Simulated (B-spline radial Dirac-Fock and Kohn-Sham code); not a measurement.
**X-ray emission lines of Fr¹⁸⁺**

System: Fr¹⁸⁺, configuration [Xe] 4f14 5d1.

These are calculated numbers from a radial atomic solver; the model is relaxed Dirac-Fock hole states (ΔSCF) with Breit and QED corrections and a finite nucleus. A line energy is the difference of two single-hole energies; the list is a selection of electric-dipole transitions between resolved j subshells. The model has no electron correlation.

| line | energy (keV) | wavelength (Å) |
| --- | --- | --- |
| Kβ2' | 100.303 | 0.12361 |
| Kβ2'' | 100.134 | 0.12382 |
| Kβ1 | 97.471 | 0.12720 |
| Kβ3 | 96.811 | 0.12807 |
| Kα1 | 86.101 | 0.14400 |
| Kα2 | 83.225 | 0.14898 |
| Lγ4 | 18.557 | 0.66812 |
| Lγ3 | 17.818 | 0.69585 |
| Lγ2 | 17.648 | 0.70252 |
| Lγ1 | 17.318 | 0.71594 |
| Lγ5 | 16.762 | 0.73968 |
| Lβ3 | 14.985 | 0.82739 |
